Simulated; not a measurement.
The numbers below are computed, except where a source is named.
Neutral protactinium, 91 electrons, occupied as [Rn] 5f2 6d1 7s2 (the NIST ground configuration). Level of theory: Dirac Kohn-Sham, PBE, spin-unpolarised, spherical densities, finite nucleus; open shells fill j = l - 1/2 first; Fermi nuclear charge, rms radius 5.6995 fm (a radial shooting solver on a logarithmic mesh with Libxc functionals).

Spin-orbit splittings of the eigenvalues, e(l+1/2) - e(l-1/2), with zeta = 2 splitting/(2l+1) and mean radii in bohr:

\begin{tabular}{lrrrrr}
shell & occ. & splitting (eV) & zeta (eV) & <r> j=l-1/2 & <r> j=l+1/2 \\ \hline
2p & 6 & 3625 & 2417 & 0.04661 & 0.05669 \\
3p & 6 & 832.7 & 555.1 & 0.1406 & 0.1588 \\
3d & 10 & 170.0 & 67.99 & 0.1370 & 0.1424 \\
4p & 6 & 215.8 & 143.9 & 0.3242 & 0.3605 \\
4d & 10 & 39.83 & 15.93 & 0.3579 & 0.3688 \\
4f & 14 & 10.27 & 2.933 & 0.3597 & 0.3651 \\
5p & 6 & 50.18 & 33.45 & 0.7118 & 0.7910 \\
5d & 10 & 7.401 & 2.960 & 0.8917 & 0.9201 \\
5f & 2 & 0.6890 & 0.1969 & 1.604 & 1.677 \\
6p & 6 & 8.113 & 5.409 & 1.699 & 1.940 \\
6d & 1 & 0.4522 & 0.1809 & 3.248 & 3.472 \\
\end{tabular}

Run time: the calculation behind this took 0.23 s (wall time) on one thread (processor not recorded).
